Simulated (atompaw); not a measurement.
**Logarithmic derivatives: phosphorus, PAW (atompaw)**

* Element: P (Z = 15)
* Generator: atompaw 4.2.0.5
* Type: PAW
* Functional: PBEsol
* Relativity: scalar-relativistic
* Frozen core: [Ne]
* Valence charge: 5
* Reference configuration: 3s2 3p3
* Partial waves: 3s (bound): rc 2.30 bohr; 3s channel at 0.55 Ry: rc 2.30 bohr; 3p (bound): rc 2.30 bohr; 3p channel at -0.1 Ry: rc 2.30 bohr; 3d channel at 0.45 Ry: rc 2.30 bohr; 3d channel at 2.7 Ry: rc 2.30 bohr
* Local potential: troulliermartins scheme with l = 3 at 0 Ry, radius 2.20 bohr
* Core correction: smooth core density matched at 1.20 bohr
* Augmentation charge: sinc compensation charge, radius 2.20 bohr; PAW radius 2.30 bohr; waves and projectors: custom rrkj gramschmidtortho

The phase is arctan(r·u′/u) with u = r·R(r), unwrapped; energies in Ry, scanned from -3 to 5 Ry. A pole is an energy at which the radial function vanishes at the test radius. The pseudo phase is shifted by a multiple of π to meet the all-electron one at the reference energy, and phase errors are pseudo minus all-electron; the curves can meet again beyond the range given. Levels narrower than the energy grid can be missing from the lists of poles.

Q: For each channel, where are the poles, and over which energies does the pseudopotential scatter like the atom?

A:

| channel | radius (bohr) | reference energy (Ry) | poles, all-electron | poles, pseudo | unbroken range about the reference energy with phases within 0.05 rad | phase error 1 Ry above the reference energy (rad) |
| --- | --- | --- | --- | --- | --- | --- |
| s | 2.30 | -1.02 | 0.15 | 0.15 | below 3.0 | -0.000 |
| p | 2.30 | -0.40 | 1.14 | 1.14 | below 3.8 | -0.000 |
| d | 2.30 | 0.45 | 2.33 | 2.33 | the whole range | +0.000 |

Phases in the d channel:

```
E (Ry)  all-electron  pseudo
 -3.00         1.325   1.325
 -2.76         1.316   1.316
 -2.52         1.304   1.304
 -2.28         1.292   1.292
 -2.04         1.277   1.277
 -1.80         1.260   1.260
 -1.56         1.239   1.239
 -1.32         1.214   1.214
 -1.08         1.184   1.184
 -0.84         1.144   1.144
 -0.60         1.092   1.092
 -0.36         1.018   1.018
 -0.12         0.909   0.909
  0.12         0.733   0.733
  0.36         0.427   0.427
  0.60        -0.076  -0.076
  0.84        -0.633  -0.633
  1.08        -1.008  -1.008
  1.32        -1.224  -1.224
  1.56        -1.357  -1.357
  1.80        -1.445  -1.445
  2.04        -1.510  -1.510
  2.28        -1.562  -1.562
  2.52        -1.605  -1.605
  2.76        -1.644  -1.644
  3.00        -1.682  -1.682
  3.24        -1.720  -1.720
  3.48        -1.760  -1.760
  3.72        -1.807  -1.807
  3.96        -1.864  -1.863
  4.20        -1.937  -1.937
  4.44        -2.041  -2.039
  4.68        -2.200  -2.196
  4.92        -2.465  -2.456
```

Run time: the atompaw run behind this took 1.5 s on one thread (processor not recorded).
